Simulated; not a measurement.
A made-up structure of C2HAlF, doublet:

C1  (-1.650, 0.243, -1.161)
C2  (0.395, -0.843, 0.787)
Al3  (-0.197, 0.483, -0.433)
F4  (0.830, -1.658, 1.579)
H5  (0.622, 1.774, -0.772)
(Å)

It is relaxed with PBE-D4/def2-SVP and then PBE0-D4/def2-TZVP. Atoms count as bonded within 1.22 times the sum of their covalent radii (H–H: 0.88 Å). The end point is not checked to be a true minimum.

**Question.** Does its bonding change? (A judgement: the text doesn't fix the answer.)

**Answer.** By the calculation: Yes. Formed: C1–C2; broken: none.

Where it ends: The first stage lowers the energy by 5.91 eV in 16 steps. It ends as C₂HAlF ([F][C]1[C][AlH]1):
C1  (-1.118, -0.529, -0.337)
C2  (-0.085, -0.787, 0.458)
Al3  (0.144, 0.857, -0.468)
F4  (0.269, -1.744, 1.295)
H5  (0.790, 2.203, -0.948)
(Å)

Labels in which every atom is bracketed show which atoms are joined, not bond orders.

For scale, one of the runs: PBE0-D4/def2-TZVP relaxation, 136 basis functions, launched by `dft run in.yaml --threads 2 --pin off --events-out ev --progress --plain --max-ram 4352MiB`. Hardware: 2 CPU threads of an Arm Neoverse V1, shared host. Wall time about 22 s.
